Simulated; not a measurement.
Reactions of C$_{2}$H$_{7}$BFNSi, SMILES `C=CB(N)[SiH2]F`.

Computed with an electronic-structure code on PBE0-D4/def2-TZVP structures; ΔE is electronic, products minus reactants. CCSD(T)/CBS is the MP2 limit (def2-TZVPP, def2-QZVPP) plus CCSD(T) − MP2 in def2-TZVPP, frozen cores. Elements past krypton have def2 core potentials. For Sn outer-core shells are correlated without core-valence functions, which leaves a few kJ/mol of doubt a bond. One conformer a species, not always the lowest.

(1) Order these by ΔE at CCSD(T)/CBS, lowest first. (An estimate is asked.)
A. `C=CB(N)[SiH2]F` + `F[CH]([SiH3])[SnH3]` → `F[SiH2][CH](F)[SnH3]` + `C=CB(N)[SiH3]`
B. `C=CB(N)[SiH2]F` + `[CH3][AlH][SiH3]` → `C=CB(N)[SiH3]` + `F[CH2][AlH][SiH3]`
C. `C=CB(N)[SiH2]F` + `C[SiH2]S[SiH3]` → `C[SiH2]S[SiH2]F` + `C=CB(N)[SiH3]`
D. `C=CB(N)[SiH2]F` + `[OH][Al]([F])[F]` → `NB(O)[SiH2]F` + `C=[CH][Al]([F])[F]`

Largest T1 diagnostic: 0.013, for `C=CB(N)[SiH3]`.

Answers

(1) C (-4.4 kcal/mol), A (-2.4 kcal/mol), D (+4.2 kcal/mol), B (+58.1 kcal/mol).

Wall times of runs on species here: CCSD(T)/def2-TZVPP single point (11 runs), 3.8 s to 18 min each. They ran on 2 to 4 threads of various AMD EPYC, Arm Neoverse and Intel Xeon processors (where recorded), plus one NVIDIA H100 GPU for 2 of the runs. Some shared hosts and GPUs; development build.
